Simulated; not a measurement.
```xyz
11

C     0.195    1.692   -1.363
O    -0.105    0.913   -0.232
Bi    1.090   -0.692    0.229
C    -0.402   -1.360    1.730
F     0.367   -1.933   -1.200
H    -0.100    1.189   -2.292
H    -0.364    2.630   -1.291
H     1.261    1.950   -1.440
H    -0.462   -2.449    1.702
H    -1.351   -0.918    1.428
H    -0.127   -1.023    2.730
```

Charge 0, multiplicity 1. Bi: def2 effective core potential.

Task: List the r2SCAN/def2-TZVPP orbital energies in eV. (Best estimate.)

Result: The calculation gave: Occupied: -664.43, -515.45, -274.05, -273.03, -161.46, -100.02, -99.98, -99.84, -29.76, -28.59, -28.34, -28.25, -28.20, -27.53, -25.48, -18.38, -17.13, -14.90, -11.24, -11.04, -10.87, -10.48, -10.13, -9.27, -8.88, -8.76, -7.34, -6.67, -6.35. Lowest empty: -1.50, -1.29, 0.16, 1.83, 2.30, 2.95, 3.18, 3.49.
